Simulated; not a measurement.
The numbers below are computed, except where a source is named.
Coulomb parameter of the 5f shell of the americium ion Am2+ in the model configuration [Rn] 5f5 7p2, as a second difference U = [E(n + 0.5) + E(n - 0.5) - 2 E(n)] / (0.5)^2 with all orbitals relaxed. "Bare": the charge of the atom changes with n. "Screened": the 7p shell takes up the change at fixed total charge, which measures U(5f,5f) + U(7p,7p) - 2 U(5f,7p). Level of theory: scalar-relativistic Kohn-Sham, PBE, spin-unpolarised, spherical densities, point nucleus (a radial shooting solver on a logarithmic mesh with Libxc functionals).

case              configuration  E - E(n) (eV)
start              [Rn] 5f5 7p2          0.000
bare +0.5        [Rn] 5f5.5 7p2        -13.191
bare -0.5        [Rn] 5f4.5 7p2         16.701
screened +0.5  [Rn] 5f5.5 7p1.5         -7.474
screened -0.5  [Rn] 5f4.5 7p2.5          8.904

U(bare) = 14.039 eV, U(screened by 7p) = 5.722 eV, against the Slater integral F0(5f,5f) = 20.710 eV with frozen orbitals.

Cost: 5 timed runs behind this took 0.18 to 0.2 s of wall time each (median 0.19 s), on one thread (processor not recorded).
